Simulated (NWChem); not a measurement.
System: CH8BN; SMILES of its parts BC.N

Parts of the log:

```
             Northwest Computational Chemistry Package (NWChem) 7.3.0
             --------------------------------------------------------

 CS  symmetry detected

                             Geometry "geometry" -> ""
                             -------------------------

 Output coordinates in angstroms (scale by  1.889725989 to convert to a.u.)

  No.       Tag          Charge          X              Y              Z
 ---- ---------------- ---------- -------------- -------------- --------------
    1 B                    5.0000     0.70152050    -0.07769500     0.00000000
    2 H                    1.0000     1.38119231     0.04236610    -1.01805101
    3 H                    1.0000     1.38119231     0.04236610     1.01805101
    4 C                    6.0000    -0.27457958    -1.35917111     0.00000000
    5 H                    1.0000     0.32883236    -2.28184581     0.00000000
    6 H                    1.0000    -0.92778256    -1.42250962    -0.89074502
    7 H                    1.0000    -0.92778256    -1.42250962     0.89074502
    8 N                    7.0000    -0.24601117     1.26881058     0.00000000
    9 H                    1.0000    -0.84857107     1.29439244    -0.82426557
   10 H                    1.0000     0.32344345     2.11517555     0.00000000
   11 H                    1.0000    -0.84857107     1.29439244     0.82426557

 Effective nuclear repulsion energy (a.u.)      78.7962157499

      Symmetry information
      --------------------

 Group name             Cs
 Group number              2
 Group order               2
 No. of unique centers     8

  pbe96 is a nonlocal functional; adding pw91lda local functional.

                                 NWChem DFT Module
                                 -----------------

 Summary of "ao basis" -> "ao basis" (spherical)
 ------------------------------------------------------------------------------
       Tag                 Description            Shells   Functions and Types
 ---------------- ------------------------------  ------  ---------------------
 B                          6-31+g*                  8       18   4s3p1d
 H                          6-31+g*                  2        2   2s
 C                          6-31+g*                  8       18   4s3p1d
 N                          6-31+g*                  8       18   4s3p1d

      Symmetry analysis of basis
      --------------------------

        a'         49
        a"         21

[...]

                                NWChem TDDFT Module
                                -------------------

            General Information
            -------------------
           No. of orbitals :     140
            Alpha orbitals :      70
             Beta orbitals :      70
        Alpha frozen cores :       0
         Beta frozen cores :       0
     Alpha frozen virtuals :       0
      Beta frozen virtuals :       0
         Spin multiplicity :       1
    Number of AO functions :      70
        Use of symmetry is : off
      Symmetry adaption is : on
         Schwarz screening :  0.10D-07

              XC Information
              --------------
   PerdewBurkeErnzerhof Exchange Functional   1.00
     Perdew 1991 LDA Correlation Functional   1.00 local
    PerdewBurkeErnz. Correlation Functional   1.00 non-local

             TDDFT Information
             -----------------
          Calculation type : Tamm-Dancoff TDDFT
         Wavefunction type : Restricted singlets
          No. of electrons :      26
           Alpha electrons :      13
            Beta electrons :      13
              No. of roots :       6
          Max subspacesize :    5200
            Max iterations :     100
               Target root :       1
           Target symmetry : none
      Symmetry restriction : off
                 Algorithm : Optimal
        Davidson threshold :  0.10D-03

    6 smallest eigenvalue differences (eV)
--------------------------------------------------------
  No. Spin  Occ  Vir  Irrep   E(Occ)    E(Vir)   E(Diff)
--------------------------------------------------------
    1    1   13   14 a"       -0.219    -0.046     4.712
    2    1   12   14 a'       -0.231    -0.046     5.036
    3    1   13   15 a"       -0.219     0.005     6.095
    4    1   12   15 a'       -0.231     0.005     6.419
    5    1   11   14 a'       -0.283    -0.046     6.448
    6    1   13   16 a'       -0.219     0.021     6.530
--------------------------------------------------------

  Entering Davidson iterations
  Restricted singlet excited states

  Iter   NTrls   NConv    DeltaV     DeltaE      Time
  ----  ------  ------  ---------  ---------  ---------
    1      6       0     0.59E-01   0.10+100        2.5
    2     12       0     0.11E-01   0.55E-02        2.7
    3     18       0     0.18E-02   0.15E-03        2.6
    4     24       3     0.19E-03   0.34E-05        2.9
    5     27       6     0.30E-04   0.38E-07        1.9
  ----  ------  ------  ---------  ---------  ---------
  Convergence criterion met

  Ground state a'       -122.346289688358 a.u.

  ----------------------------------------------------------------------------
  Root   1 singlet a"             0.173753981 a.u.                4.7281 eV
  ----------------------------------------------------------------------------
     Transition Moments    X  0.00000   Y -0.00000   Z -0.11898
     Dipole Oscillator Strength                    0.0016398203
     Electric Quadrupole                           0.0000000185
     Magnetic Dipole                               0.0000004953
     Total Oscillator Strength                     0.0016403341

[...]
```

Level: PBE/6-31+G* (spherical d), TDA. Coordinates come from a PBE0/def2-SVP optimisation.

### Question
Reconstruct the input file.

### Answer
Several could match; the one computed here: the input that was run:
```
start job
memory heap 200 mb stack 900 mb global 1100 mb
geometry units angstroms noautoz
  B      0.697373    -0.088234    -0.000002
  H      1.377844     0.026672    -1.018112
  H      1.377982     0.026936     1.017990
  C     -0.288165    -1.362466     0.000249
  H      0.308416    -2.289572     0.001268
  H     -0.941243    -1.421585    -0.890874
  H     -0.942393    -1.420372     0.890616
  N     -0.240188     1.265233    -0.000106
  H     -0.842978     1.294911    -0.824068
  H      0.335502     2.107369    -0.000772
  H     -0.842107     1.295618     0.824463
end
basis spherical
  * library 6-31+g*
end
dft
  xc xpbe96 cpbe96
  iterations 150
end
tddft
  cis
  nroots 6
  notriplet
end
task tddft energy
```
